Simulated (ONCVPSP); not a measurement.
**Building the ONCV potential for manganese (Mn) (PBEsol, scalar-relativistic).**

ONCVPSP 4.0.1 was run on this input:

```
# ATOM AND REFERENCE CONFIGURATION
# atsym  z   nc   nv     iexc    psfile
  Mn 25.00    5    2  -116133      upf
#
#   n    l    f
    1    0    2.00
    2    0    2.00
    2    1    6.00
    3    0    2.00
    3    1    6.00
    3    2    5.00
    4    0    1.50
#
# PSEUDOPOTENTIAL AND OPTIMIZATION
# lmax
    2
#
#   l,   rc,      ep,       ncon, nbas, qcut
    0    1.85    0.00    3    8    4.40
    1    1.60    0.29    4    8    5.40
    2    2.00    0.00    3    7    8.60
#
# LOCAL POTENTIAL
# lloc, lpopt,  rc(5),   dvloc0
    4    3    1.05    2.00
#
# VANDERBILT-KLEINMAN-BYLANDER PROJECTORs
# l, nproj, debl
    0    2    1.10
    1    2    3.30
    2    1    1.30
#
# MODEL CORE CHARGE
# icmod, fcfact, rcfact
    3    2.75    1.30
#
# LOG DERIVATIVE ANALYSIS
# epsh1, epsh2, depsh
   -2.00    5.00    0.02
#
# OUTPUT GRID
# rlmax, drl
    6.00    0.01
#
# TEST CONFIGURATIONS
# ncnf
    4
# nvcnf
#   n    l    f
    2
    3    2    5.00
    4    0    2.00
#
    2
    3    2    5.00
    4    0    1.00
#
    2
    3    2    5.00
    4    0    0.00
#
    3
    3    2    5.00
    4    0    0.00
    4    1    2.00
#
```

Command:

```bash
oncvpsp.x < Mn.dat > Mn.out
```

Resulting log (shortened: citation, most of the input echo, consistency checks and plot data are left out):

```
[... start of the log left out ...]
         0.00010     0.00272       10.14
         0.00001     0.00027       57.71

Calculating optimized projector #   2

 for l=   0

    Fraction of norm inside rc  0.164570
    Optimizing pswf for qcut=   4.40 a_B^-1,  ecut=   9.69 Ha
    Residual kinetic energy error=  2.46D-04 Ha

    Energy error per electron        Cutoff
         Ha          eV             Ha
         0.01000     0.27211        4.66
         0.00100     0.02721        6.82
         0.00010     0.00272       37.29
         0.00001     0.00027       88.14

   Wellstate for l =  1  n =  5
     eigenvalue =   0.2900
     asymptotic potential =   0.7900
     half-point radius =  7.1507

   Wellstate for l =  1  n =  6
     eigenvalue =   3.5900
     asymptotic potential =   4.0900
     half-point radius =  3.2483

Calculating optimized projector #   1

 for l=   1

    Fraction of norm inside rc  0.037488
    Optimizing pswf for qcut=   5.40 a_B^-1,  ecut=  14.56 Ha

optimize: ERROR ps0norm > uunorm, code will stop
```

The run stopped because the continuity conditions at rc already need more norm inside rc than the all-electron wave has, so norm conservation cannot be met.

The run took about 1.1 s on one core of a shared server CPU.
